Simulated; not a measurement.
Results of a calculation; reference values are marked as such.
Question: Fr17+, configuration [Xe] 4f14 5d2. Level of theory: scalar-relativistic Kohn-Sham, r2SCAN, spin-polarised, spherical densities, finite nucleus; open shells are filled with parallel spins first (spin-orbit coupling, left out, can overturn this in heavy ions); meta-GGA in the generalised Kohn-Sham scheme; Fermi nuclear charge, rms radius 5.6951 fm (a radial shooting solver on a logarithmic mesh with Libxc functionals). Some entries of the table are withheld. Estimate them.

| orbital | occ. | eigenvalue (eV) | <r^2> (bohr^2) | <1/r> (bohr^-1) |
|---|---|---|---|---|
| 1s down | 1 | -101782.7 | 0.0003057 | 111.3 |
| 1s up | 1 | -101782.7 | 0.0003057 | 111.3 |
| 2s up | 1 | -18942.90 | 0.004598 | 26.23 |
| 2s down | 1 | -18942.23 | 0.004598 | 26.23 |
| 2p up | 3 | -16070.67 | 0.004005 | 22.51 |
| 2p down | 3 | -16070.13 | 0.004005 | 22.51 |
| 3s up | 1 | -4946.403 | 0.02942 | 9.718 |
| 3s down | 1 | -4946.279 | 0.02942 | 9.718 |
| 3p up | 3 | -4133.515 | 0.03097 | 8.653 |
| 3p down | 3 | -4133.341 | 0.03096 | 8.653 |
| 3d up | 5 | -3365.067 | 0.02573 | 8.068 |
| 3d down | 5 | -3364.645 | 0.02573 | 8.068 |
| 4s up | 1 | -1461.659 | 0.1376 | 4.217 |
| 4s down | 1 | -1461.152 | 0.1376 | 4.215 |
| 4p up | 3 | -1193.767 | 0.1583 | 3.764 |
| 4p down | 3 | -1193.331 | 0.1583 | 3.762 |
| 4d up | 5 | -901.9266 | 0.1740 | 3.400 |
| 4d down | 5 | -901.3624 | 0.1739 | 3.400 |
| 4f up | 7 | -585.6942 | 0.1797 | 3.051 |
| 4f down | 7 | -584.9961 | 0.1791 | 3.053 |
| 5s up | 1 | -546.8450 | 0.5810 | 1.917 |
| 5s down | 1 | -543.8599 | 0.5780 | 1.926 |
| 5p up | 3 | -461.0811 | (1) | 1.707 |
| 5p down | 3 | -457.4836 | (2) | 1.715 |
| 5d up | 2 | -360.8520 | 0.8810 | 1.492 |
| 5d down | 0 | -356.5856 | 0.8751 | 1.500 |

Answer: 
(1) 5p up <r^2> (bohr^2): 0.7006
(2) 5p down <r^2> (bohr^2): 0.6968

Run time: the run behind this needed 0.25 s on one thread (processor not recorded).
